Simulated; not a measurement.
Consider the ligand exchange at the Sn–S bond: `C[S][SnH]([CH3])[F]` + `CCO` → `CC[O][SnH]([CH3])[F]` + CH₃SH.

Isolated molecules relaxed with PBE0-D4/def2-TZVP; ΔE leaves out vibrations. CCSD(T)/CBS adds triple-zeta CCSD(T) − MP2 to the extrapolated MP2 energy (def2 sets, frozen cores). This one scheme is used for every species. DFT in def2-TZVPP. def2 core potentials past Kr. For Sn outer-core shells are correlated without core-valence functions, which leaves a few kJ/mol of doubt a bond. One conformer a species, not always the lowest.

| level | ΔE (kJ/mol) |
| --- | --- |
| PBE | 40.1 |
| HF/def2-QZVPP | 30.9 |

What does CCSD(T)/CBS give? (Best estimate.)

The program gave: +33.8 kJ/mol. The listed levels differ from it by 6.3, -2.9 kJ/mol.

Largest T1 diagnostic among the species: 0.013.

CCSD(T)/CBS has its own doubt, a few kJ/mol and more with outer-core shells, so smaller differences from it don't rank the levels.

Wall times of runs on species here: PBE0-D4/def2-TZVP vibrational analysis (3 runs), 7.5 s to 2.8 min each. They ran on 2 to 4 threads of AMD EPYC 7R13 or Intel Xeon 6975P-C (where recorded), plus one NVIDIA H100 GPU for one of the runs. Some shared hosts and GPUs; development build.
